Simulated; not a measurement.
Cm I, 96 electrons, occupied as [Rn] 5f7 6d1 7s1 7p1 (not the ground configuration).

Calculated with a radial shooting solver on a logarithmic mesh with Libxc functionals: Dirac Kohn-Sham, PBE, spin-unpolarised, spherical densities, point nucleus; open shells fill j = l - 1/2 first.

Energy parts (eV):
part                       energy
total                  -853524.21
kinetic                1074976.13
electron-nucleus      -2230272.07
Hartree                 315882.15
exchange-correlation    -14110.42

Orbitals (lengths in bohr, moments of r in powers of bohr; r(max) is where P^2 peaks):
| orbital | occ. | eigenvalue (eV) | <r^2> | r(max) |
|---|---|---|---|---|
| 1s1/2 | 2 | -128642.9 | 0.0002309 | 0.007484 |
| 2s1/2 | 2 | -24422.20 | 0.003379 | 0.04538 |
| 2p1/2 | 2 | -23570.88 | 0.002308 | 0.03200 |
| 2p3/2 | 4 | -18826.25 | 0.003469 | 0.04148 |
| 3s1/2 | 2 | -6251.053 | 0.02191 | 0.1284 |
| 3p1/2 | 2 | -5866.048 | 0.01961 | 0.1186 |
| 3p3/2 | 4 | -4760.430 | 0.02568 | 0.1373 |
| 3d3/2 | 4 | -4165.237 | 0.01916 | 0.1053 |
| 3d5/2 | 6 | -3946.795 | 0.02076 | 0.1102 |
| 4s1/2 | 2 | -1634.949 | 0.1007 | 0.2853 |
| 4p1/2 | 2 | -1459.688 | 0.09996 | 0.2809 |
| 4p3/2 | 4 | -1165.247 | 0.1265 | 0.3167 |
| 4d3/2 | 4 | -890.7437 | 0.1245 | 0.3038 |
| 4d5/2 | 6 | -837.4705 | 0.1327 | 0.3139 |
| 4f5/2 | 6 | -476.0660 | 0.1232 | 0.2643 |
| 4f7/2 | 8 | -461.6836 | 0.1271 | 0.2686 |
| 5s1/2 | 2 | -372.6355 | 0.4211 | 0.5861 |
| 5p1/2 | 2 | -302.5329 | 0.4533 | 0.6006 |
| 5p3/2 | 4 | -229.2806 | 0.5739 | 0.6733 |
| 5d3/2 | 4 | -127.3299 | 0.7088 | 0.7193 |
| 5d5/2 | 6 | -116.4086 | 0.7593 | 0.7424 |
| 6s1/2 | 2 | -56.4172 | 2.032 | 1.235 |
| 6p1/2 | 2 | -35.7624 | 2.544 | 1.342 |
| 6p3/2 | 4 | -23.9421 | 3.489 | 1.545 |
| 5f5/2 | 6 | -8.0027 | 1.836 | 0.9115 |
| 5f7/2 | 1 | -6.6213 | 1.980 | 0.9299 |
| 7s1/2 | 1 | -5.1069 | 16.22 | 3.222 |
| 6d3/2 | 1 | -3.0724 | 10.64 | 2.159 |
| 6d5/2 | 0 | -2.4725 | 12.62 | 2.298 |
| 7p1/2 | 1 | -2.0997 | 29.06 | 4.147 |
| 7p3/2 | 0 | -1.3920 | 41.57 | 4.928 |

The highest occupied level is 7p1/2 at -2.100 eV. The configuration is held as typed, so some empty levels lie below it. The density falls to 0.001 e/bohr^3 at r = 5.36 bohr. Summed over all electrons, <r^2> = 107.8 bohr^2, which gives a Langevin (diamagnetic) susceptibility term of -85.4 x 10^-6 cm^3/mol.

Run time: the calculation behind this took 0.27 s of wall time on one thread (processor not recorded).
